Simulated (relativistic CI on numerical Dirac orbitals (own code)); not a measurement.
Al⁴⁺ to Ac⁴⁺: a trend down a group

Method of calculation: Dirac-Coulomb-Breit CI, KLI orbitals optimised for each configuration, a model potential for QED, valence Slater integrals scaled by 0.85 (own radial code, finite nucleus).

Each species is treated in one configuration, given outside its closed core. Radial values are for the open shell of highest l, unscaled and averaged over j; ζ includes the Breit term. Labels give the leading LS character, summed over repeated terms.

```
 Ion  Configuration  Its lowest level  LS weight (%)  ⟨r⟩ (bohr)  ⟨r²⟩ (bohr²)  Next level  E (cm⁻¹)  ζ (cm⁻¹)
Al⁴⁺            2p5                 ?              ?           ?             ?           ?         ?         ?
Sc⁴⁺            3p5           2P°_3/2            100       1.094         1.389     2P°_1/2    4372.4      2912
La⁴⁺            5p5           2P°_3/2            100       1.719         3.316     2P°_1/2     22104     14730
Ac⁴⁺            6p5           2P°_3/2            100       1.877         3.937     2P°_1/2     60678     40440
```

(1) Fill in the row of Al⁴⁺.

Answers

(1) Its lowest level 2P°_3/2; LS weight (%) 100; ⟨r⟩ (bohr) 0.5642; ⟨r²⟩ (bohr²) 0.3965; Next level 2P°_1/2; E (cm⁻¹) 3411.5; ζ (cm⁻¹) 2269.

Timing: 4 timed runs behind this took 0.05 to 0.15 s of wall time each, on one thread (processor not recorded).
